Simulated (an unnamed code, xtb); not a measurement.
## Relative energy of two structures of CFSSe−

We compare X, `FC(=S)[Se-]`, a singlet, with Y, a singlet given by its coordinates. Both are gas-phase species (loosely bound parts included), relaxed with BLYP-D3(BJ)/def2-SVPD.

X (Å):

```xyz
4

C    -0.5760    1.0745    0.2936
F    -0.3389   -0.2258    0.8096
S    -1.1176    2.1856    1.4296
Se   -0.2213    1.2063   -1.5191
```

Y (Å):

```yaml
atoms:
  - { symbol: C, position_ang: [0.1402, 0.7636, 0.6468] }
  - { symbol: F, position_ang: [-1.3324, -2.3216, -1.5041] }
  - { symbol: S, position_ang: [0.5718, 2.0230, 1.5612] }
  - { symbol: Se, position_ang: [-0.4105, -0.5946, -0.3210] }
```

Close contacts (Å): C1–S3 1.62, C1–Se4 1.76, F2–Se4 2.29.

Estimate E(Y) − E(X) at the level CCSD(T)/def2-SVPD + ΔMP2/def2-TZVPPD.

Calculated at CCSD(T)/def2-SVPD + ΔMP2/def2-TZVPPD: E(Y) − E(X) = +15.4 kcal/mol, so structure X lies lower.

The same difference at several levels:

```tsv
level	geometry	E(Y) − E(X) (kcal/mol)	departure from the last row (kcal/mol)	job, with rough time for the two
BLYP-D3(BJ)/def2-SVPD	BLYP-D3(BJ)/def2-SVPD	+7.2	−8.3	optimisation, 26 s
HF/def2-SVPD	BLYP-D3(BJ)/def2-SVPD	+32.0	+16.6	part of the CCSD(T) run
MP2/def2-SVPD	BLYP-D3(BJ)/def2-SVPD	+9.2	−6.2	part of the CCSD(T) run
CCSD(T)/def2-SVPD	BLYP-D3(BJ)/def2-SVPD	+14.1	−1.4	single point
CCSD(T)/def2-SVPD + ΔMP2/def2-TZVPPD	BLYP-D3(BJ)/def2-SVPD	+15.4		single point, 36 s
```

The levels shown agree on the order. The largest departure from CCSD(T)/def2-SVPD + ΔMP2/def2-TZVPPD is that of HF/def2-SVPD, 16.6 kcal/mol. Levels run at GFN2-xTB geometries aren't shown. The last row adds to CCSD(T) the change of the MP2 difference between the two basis sets, here +1.4 kcal/mol.

With harmonic frequencies from BLYP-D3(BJ)/def2-SVPD (ideal gas, rigid rotor, one conformer each, 298.15 K, 1 atm): on the last row, ΔE + ΔZPE = +14.5 kcal/mol. A mode under 50 cm⁻¹ makes harmonic enthalpies and free energies unreliable, so none is given.

The T1 diagnostic of structure Y is large, so the coupled-cluster value is less sure. The correlated steps freeze 16 core orbitals; the filled d shell of Se is correlated, in a basis made for valence electrons. Run with the unnamed code; the last row on 2 threads of Arm Neoverse V1 on a shared host.
